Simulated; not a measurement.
Trial structure: Hydrogen selenide (intended: SMILES [SeH2]), all coordinates scaled by 1.25.

```xyz
3

Se     0.0078     0.8361     0.0285
H     -1.2904    -0.4012    -0.0033
H      1.2826    -0.4349    -0.0252
```
Charge 0, spin multiplicity 1.

Q: What does the optimisation end at, by frozen-core MP2/def2-TZVP, restricted?

A: After 5 energy evaluations the energy has fallen by 157.6 kJ/mol and the intended bonds are there. The end point (C2v): minimum.

Final geometry:
```xyz
3

Se     0.0085     0.6777     0.0231
H     -1.0482    -0.3261    -0.0027
H      1.0397    -0.3516    -0.0204
```

Bonds are judged by distance (1.2 times the sum of covalent radii, 1.32 for bridging hydrogen, 1.5 where pieces are held stiffly; atoms across a flat four-ring of two O, N, S or halogen bridges, and doubly bridged s-block atoms, are not joined).
